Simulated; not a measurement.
Species: the radon ion Rn2+. Configuration: [Xe] 4f14 5d10 6s(up 1, down 0) 6p5 (not the ground configuration).

All-electron calculation, non-relativistic Kohn-Sham, PBEsol, spin-polarised, spherical densities, point nucleus; open shells are filled with parallel spins first (spin-orbit coupling, left out, can overturn this in heavy ions); relativity is left out, which matters for an element this heavy. Program: a radial shooting solver on a logarithmic mesh with Libxc functionals.

Energy parts (hartree):
part                       energy
total                 -21864.2381
kinetic                21859.0502
electron-nucleus      -51905.9260
Hartree                 8568.3296
exchange-correlation    -385.6919

Orbitals (lengths in bohr, moments of r in powers of bohr; <r^-3> diverges for s and p1/2; r(90%) holds 90 % of the orbital's charge):
orbital,occ.,eigenvalue (hartree),r(90%),<r^4>,<r^-3>
1s up,1,-3206.671,0.0313,4.308e-07,-
1s down,1,-3206.669,0.0313,4.308e-07,-
2s up,1,-547.4796,0.113,0.00006824,-
2s down,1,-547.4785,0.113,0.00006824,-
2p up,3,-528.3325,0.100,0.00004247,22770
2p down,3,-528.3310,0.100,0.00004247,22770
3s up,1,-134.1575,0.269,0.002250,-
3s down,1,-134.1561,0.269,0.002250,-
3p up,3,-124.9337,0.261,0.001967,5067
3p down,3,-124.9322,0.261,0.001967,5067
3d up,5,-107.6948,0.235,0.001278,914.0
3d down,5,-107.6934,0.235,0.001278,914.0
4s up,1,-32.01374,0.571,0.04637,-
4s down,1,-32.01129,0.571,0.04636,-
4p up,3,-27.87926,0.579,0.04865,1256
4p down,3,-27.87670,0.579,0.04864,1256
4d up,5,-20.20806,0.595,0.05339,204.7
4d down,5,-20.20538,0.595,0.05337,204.7
4f up,7,-9.70121,0.624,0.06509,49.48
4f down,7,-9.69842,0.624,0.06505,49.49
5s up,1,-6.64437,1.22,0.9645,-
5s down,1,-6.63795,1.22,0.9610,-
5p up,3,-5.16079,1.30,1.246,263.7
5p down,3,-5.15358,1.30,1.237,264.0
5d up,5,-2.65891,1.56,2.568,32.75
5d down,5,-2.64634,1.55,2.510,32.98
6s up,1,-1.31859,2.85,28.78,-
6s down,0,-1.26473,2.87,29.44,-
6p up,3,-0.94888,3.26,49.21,37.31
6p down,2,-0.89722,3.32,52.23,36.59

The highest occupied level is 6p down at -24.415 eV. The configuration is held as typed, so some empty levels lie below it. Virial ratio -V/T = 2.00024. The spin density at the nucleus is 50.70 e/bohr^3 (1s 0.04, 2s 0.04, 3s 0.03, 4s -0.03, 5s -0.04, 6s 50.66). Summed over all electrons, <r^2> = 60.27 bohr^2, which gives a Langevin (diamagnetic) susceptibility term of -47.7 x 10^-6 cm^3/mol. Spin moment in Bohr magnetons: 2.

The run behind this took 0.26 s of wall time on one thread (processor not recorded).
